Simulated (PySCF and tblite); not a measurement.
The numbers below are computed, except where a source is named.
2 E/Z isomers of C4H6Br2, numbered alike:

| isomer | SMILES | descriptors |
| --- | --- | --- |
| A | [CH3:1]/[C:2]([Br:3])=[C:4](/[CH3:5])[Br:6] | 2=4 E |
| B | [CH3:1]/[C:2]([Br:3])=[C:4](\[CH3:5])[Br:6] | 2=4 Z |

Protocol: conformer search, at most 6 conformers an isomer, GFN2-xTB geometries, energies PBE0/pcSseg-1 (D3(BJ) added where defined), weights at 298.15 K with GFN2-xTB thermal terms. Programs: PySCF with density fitting and tblite.

Question: Rank the isomers by free energy at 298.15 K.

Answer: 
| isomer | ΔG (kcal/mol) | ΔE, lowest conformer | conformers | largest weight % | rms dipole (D) |
| --- | --- | --- | --- | --- | --- |
| A | 0.0 | 0.0 | 1 | 100 | 0.00 |
| B | 2.8 | 2.9 | 1 | 100 | 2.77 |

Timing: the run behind this (12 atoms in its input) took 95 s (wall time) on one thread of Intel Xeon 6975P-C, with a peak memory of 1 GiB. The host was shared with other jobs.
